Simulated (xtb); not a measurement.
C2H7FSi3, SMILES F[SiH2]C#C[SiH2][SiH3]. All values are semi-empirical tight-binding results from xtb (GFN2-xTB unless named), good for trends rather than for accurate numbers. Geometry optimised at GFN2-xTB. This is a generated structure with no PubChem entry under its InChIKey; it may be hypothetical.

Optimised geometry:

```xyz
13

F      3.0065     1.3561     0.9640
Si     2.9248    -0.1320     0.3478
C      1.1521    -0.4744    -0.0300
C     -0.0081    -0.7155    -0.2828
Si    -1.8003    -1.0150    -0.6476
Si    -3.0532     0.8459    -0.0915
H      3.4241    -1.0022     1.4029
H      3.7292    -0.0808    -0.8648
H     -1.8458    -1.3722    -2.0744
H     -2.1482    -2.2275     0.1105
H     -2.9598     1.1733     1.3330
H     -2.6449     2.0349    -0.8429
H     -4.4739     0.6241    -0.3850
```

Computed properties:
The point group as xtb finds it comes out as Cs, the orbital gap is 3.62 eV and the dipole moment is 1.85 D. The zero-point energy is 42.8 kcal/mol, the G − E(el) at 298.15 K (modified RRHO) comes out as 19.1 kcal/mol and the static polarisability (D4 model) is 107.9 bohr³. The solvation energy, GFN2-xTB/ALPB(water) is 0.2 kcal/mol and the solvation energy, GFN2-xTB/ALPB(dmf) is -4.9 kcal/mol.

Computed atomic charges and the Wiberg bond orders between heavy atoms:
charges (e) F1 -0.29, Si2 0.54, C3 -0.12, C4 -0.13, Si5 0.38, Si6 0.37, H7 -0.08, H8 -0.08, H9 -0.11, H10 -0.11, H11 -0.12, H12 -0.12, H13 -0.13. Bond orders F1–Si2 1.07, Si2–C3 0.94, C3–C4 2.83, C4–Si5 0.93, Si5–Si6 0.84.
